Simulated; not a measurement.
Reactions of CH₆BrNOSi (`C[Si](N)(O)Br`).

Computed with an electronic-structure code on PBE0-D4/def2-TZVP structures; ΔE is electronic, products minus reactants. CCSD(T)/CBS is the MP2 limit (def2-TZVPP, def2-QZVPP) plus CCSD(T) − MP2 in def2-TZVPP, frozen cores. This one scheme is used for every species. DFT in def2-TZVPP. Triplets are unrestricted, without spin–orbit coupling. Elements past krypton have def2 core potentials. For Br, Zr outer-core shells are correlated without core-valence functions, which leaves a few kJ/mol of doubt a bond. Scalar relativity is left out up to krypton. Each species was taken in one conformer, which may not be the lowest.

```json
{"reaction": "`C[Si](N)(O)Br` → `NC[SiH](O)Br`", "CCSD(T)/CBS(def2) (kJ/mol)": "169"}
{"reaction": "`C[Si](N)(O)Br` + `SBS` → `C[SiH](N)O` + `SB(S)Br`", "CCSD(T)/CBS(def2) (kJ/mol)": "?"}
{"reaction": "`C[Si](N)(O)Br` → `CN[SiH](O)Br`", "CCSD(T)/CBS(def2) (kJ/mol)": "96"}
{"reaction": "`C[Si](N)(O)Br` + `COC(C)C` → `CO[Si](C)(N)O` + `CC(C)Br`", "CCSD(T)/CBS(def2) (kJ/mol)": "?"}
{"reaction": "`C[Si](N)(O)Br` + `O[SiH3]` → `C[Si](N)(O)O[SiH3]` + HBr", "CCSD(T)/CBS(def2) (kJ/mol)": "-24"}
{"reaction": "`C[Si](N)(O)Br` + `[F][Zr]([Cl])([Cl])[Cl]` → `C[Si](N)(O)Cl` + `[F][Zr]([Cl])([Cl])[Br]`", "CCSD(T)/CBS(def2) (kJ/mol)": "-5"}
{"reaction": "`C[Si](N)(O)Br` + CH₃OH → `CO[Si](C)(O)Br` + NH₃", "CCSD(T)/CBS(def2) (kJ/mol)": "-50"}
{"reaction": "`C[Si](N)(O)Br` → `CBr` + `N[Si]O`", "CCSD(T)/CBS(def2) (kJ/mol)": "314"}
{"reaction": "`C[Si](N)(O)Br` + `O[SiH3]` → `C[Si](O)(Br)O[SiH3]` + NH₃", "CCSD(T)/CBS(def2) (kJ/mol)": "?"}
{"reaction": "`C[Si](N)(O)Br` → `[CH2]` (triplet) + `N[SiH](O)Br`", "CCSD(T)/CBS(def2) (kJ/mol)": "491"}
```

(1) Fill in the missing values. (An estimate is asked.)

Largest T1 diagnostic: 0.016, for `[F][Zr]([Cl])([Cl])[Cl]`.

## Answers

(1) The program gave: `C[Si](N)(O)Br` + `SBS` → `C[SiH](N)O` + `SB(S)Br`: +52.2 kJ/mol; `C[Si](N)(O)Br` + `COC(C)C` → `CO[Si](C)(N)O` + `CC(C)Br`: -22.5 kJ/mol; `C[Si](N)(O)Br` + `O[SiH3]` → `C[Si](O)(Br)O[SiH3]` + NH₃: -68.4 kJ/mol.

Wall times of runs on species here (2 to 15 atoms): PBE0-D4/def2-TZVPP single point (23 runs), 0.46 to 14 s each on 2 to 4 threads, plus one NVIDIA H100 GPU for 4 of the runs; PBE0-D4/def2-TZVP vibrational analysis (16 runs), 1.9 s to 3.2 min each on 2 to 4 threads. They ran on various AMD EPYC, Arm Neoverse and Intel Xeon processors (where recorded). Some hosts and some GPUs were shared, so the times are rough. The program was a development build.
